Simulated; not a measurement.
All-electron atom: neutral flerovium in [Rn] 5f13.5 6d10 7s2 7p2.5 (fractional occupations, a model configuration). All-electron calculation, Dirac Kohn-Sham, PBE, spin-unpolarised, spherical densities, point nucleus; open shells fill j = l - 1/2 first. Program: a radial shooting solver on a logarithmic mesh with Libxc functionals.

Spin-orbit splittings of the eigenvalues, e(l+1/2) - e(l-1/2), with zeta = 2 splitting/(2l+1) and mean radii in bohr:

| shell | occ. | splitting (eV) | zeta (eV) | <r> j=l-1/2 | <r> j=l+1/2 |
|---|---|---|---|---|---|
| 2p | 6 | 12110 | 8072 | 0.02983 | 0.04370 |
| 3p | 6 | 2940 | 1960 | 0.09506 | 0.1198 |
| 3d | 10 | 485.4 | 194.2 | 0.1020 | 0.1086 |
| 4p | 6 | 842.7 | 561.8 | 0.2167 | 0.2616 |
| 4d | 10 | 131.9 | 52.77 | 0.2527 | 0.2644 |
| 4f | 14 | 39.04 | 11.16 | 0.2434 | 0.2489 |
| 5p | 6 | 244.5 | 163.0 | 0.4430 | 0.5299 |
| 5d | 10 | 33.89 | 13.56 | 0.5577 | 0.5828 |
| 5f | 13.5 | 7.441 | 2.126 | 0.6635 | 0.6789 |
| 6p | 6 | 53.98 | 35.99 | 0.9339 | 1.159 |
| 6d | 10 | 4.488 | 1.795 | 1.467 | 1.578 |
| 7p | 2.5 | 4.085 | 2.723 | 2.695 | 4.135 |

The run behind this took 0.27 s on one thread (processor not recorded).
